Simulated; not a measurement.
`C[S][Zn][SH]` + HBr → `C[S][Zn][Br]` + H₂S  (ligand exchange at a Zn–S bond)

Isolated molecules relaxed with PBE0-D4/def2-TZVP; ΔE leaves out vibrations. CCSD(T)/CBS is the MP2 limit (def2-TZVPP, def2-QZVPP) plus CCSD(T) − MP2 in def2-TZVPP, frozen cores. This one scheme is used for every species. DFT in def2-TZVPP. HSE06 is defined as in plane-wave codes. For Br outer-core shells are correlated without core-valence functions, which leaves a few kJ/mol of doubt a bond. Scalar relativity is left out up to krypton. One conformer a species, not always the lowest.

Problem. Is it downhill or uphill in electronic energy at CCSD(T)/CBS, and by how much? (An estimate is asked.)

Solution. Computed: Downhill: ΔE = -0.58 eV.

Problem. What do these levels give: LDA (SPW92), PBE-D4, B97M-V, HSE06-D4, ωB97X-V, B2PLYP, r2SCAN, r2SCANh, BHLYP, MP2/def2-TZVPP, MP2/def2-QZVPP, HF/CBS(def2)? (An estimate is asked.)

Solution. The calculation gave: LDA (SPW92) -0.43, PBE-D4 -0.47, B97M-V -0.52, HSE06-D4 -0.54, ωB97X-V -0.57, B2PLYP -0.56, r2SCAN -0.53, r2SCANh -0.55, BHLYP -0.64, MP2/def2-TZVPP -0.53, MP2/def2-QZVPP -0.55, HF/CBS(def2) -0.78 eV.

Largest T1 diagnostic among the species: 0.014.

From r2SCAN to r2SCAN0 (25 % exact exchange), in def2-TZVPP and without D4, ΔE moves by −0.05 eV. Leaving LDA and LC-ωPBE aside and taking each functional with its dispersion term where it has one, the values, not all of them listed here, spread over 0.16 eV, from BHLYP-D4 to revPBE-D4. LDA lies +0.05 eV from PBE without D4.

Wall times of runs on species here (2 to 8 atoms): CCSD(T)/def2-TZVPP single point (2 runs), 0.3 to 0.89 s each on 2 threads; PBE0-D4/def2-TZVPP single point (4 runs), 0.25 to 2.9 s each on 2 to 4 threads; B97M-V/def2-TZVPP single point (4 runs), 0.55 to 8.5 s each on 2 to 4 threads; PBE0-D4/def2-TZVP vibrational analysis (4 runs), 2.9 to 87 s each on 2 to 4 threads. They ran on AMD EPYC 7R13 or Intel Xeon Platinum 8581C (where recorded). Some hosts were shared, and the program was a development build.
